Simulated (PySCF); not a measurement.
Compound: C5H9F3Ge.
Atom-mapped SMILES: `[CH2:1]=[C:2]([CH2:3][GeH3:4])[CH2:5][C:6]([F:7])([F:8])[F:9]` (hydrogens: H10, H11 on C1; H12, H13 on C3; H14, H15, H16 on Ge4; H17, H18 on C5)

All values: PBE0/pcSseg-1 (PySCF, non-relativistic), on one gas-phase PBE0-D3(BJ)/def2-SVP geometry that isn't relaxed in the solvent. The solvent is an IEF-PCM continuum (Bondi radii, 1.10 Å for H, scaled by 1.2). The model holds no explicit solvent molecules, cavitation or dispersion. Spin–orbit coupling is left out although an atom past zinc is present.

Gas phase at PBE0/pcSseg-1: HOMO -7.32 eV, LUMO -0.30 eV, dipole 1.80 D.

Task: What does the continuum do to the energy, the frontier levels and the dipole at PBE0/pcSseg-1 in chloroform?

Result: 
```tsv
solvent	ε	E(solvent) − E(gas) (kcal/mol)	polarisation term (kcal/mol)	distortion of the solute (kcal/mol)	HOMO (eV)	LUMO (eV)	dipole (D)
chloroform	4.711	-2.41	-2.58	0.17	-7.15	-0.12	1.97
```

Polarisation term: ½ Σ q·V over the induced surface charges. Distortion: the rise of the solute's own energy as its density leaves the gas-phase optimum.

Task: Which radius a makes the point-dipole formula ΔE = −[(ε − 1)/(2ε + 1)]·μ²/a³ give the value in chloroform, with the gas-phase dipole?

Result: μ = 0.707 au and |ΔE| = 0.00384 Eh give a = 1.90 Å; the farthest nucleus lies 3.80 Å from the centroid of the nuclei, so such a sphere wouldn't even hold the nuclei. The formula assumes a rigid point dipole at the centre of a sphere.

Task: Which IAO charges (PBE0/pcSseg-1) respond most in chloroform (means over atoms taken as equivalent)?

Result: 
| atoms | environment | gas (e) | solvent (e) | change |
| --- | --- | --- | --- | --- |
| C1 | terminal =CH2 carbon | -0.325 | -0.335 | -0.010 |
| H17/H18 | methylene hydrogen | +0.164 | +0.172 | +0.008 |
| H11 | vinylic hydrogen | +0.147 | +0.151 | +0.004 |
| H10 | vinylic hydrogen | +0.147 | +0.151 | +0.004 |
| F7/F8/F9 | fluorine of a CF3 group | -0.284 | -0.288 | -0.004 |
| C5 | allylic carbon | -0.310 | -0.314 | -0.004 |
| H12/H13 | methylene hydrogen | +0.157 | +0.160 | +0.003 |
| Ge4 | germanium bonded to C and 3 H | +0.474 | +0.477 | +0.003 |
| C3 | sp3 carbon bound to germanium | -0.499 | -0.501 | -0.002 |
| H14/H15/H16 | Ge–H hydrogen | -0.085 | -0.087 | -0.002 |
| C2 | fully substituted alkene carbon | +0.018 | +0.017 | -0.001 |
| C6 | CF3 carbon | +0.814 | +0.813 | -0.001 |

Task: How do the nuclear quadrupole coupling constants eQVzz/h respond in chloroform?

Result: 
```
    nucleus  Q (barn)  gas (MHz)  solvent (MHz)  η gas  η solvent
73Ge at Ge4    -0.196      -8.16          -7.48   0.48       0.34
```

The run took 54 s of wall time on an Arm Neoverse V1 with one thread, no GPU, on a shared host, and the process peaked at 1.1 GiB of memory. This is the whole shielding run at PBE0/pcSseg-1 in chloroform, SCF included.

Conformer computed: `[CH2:1]=[C:2]([CH2:3][GeH3:4])[CH2:5][C:6]([F:7])([F:8])[F:9]`: C1–C2–C3–Ge4 99°, C1–C2–C5–C6 98°, C2–C5–C6–F7 179°.
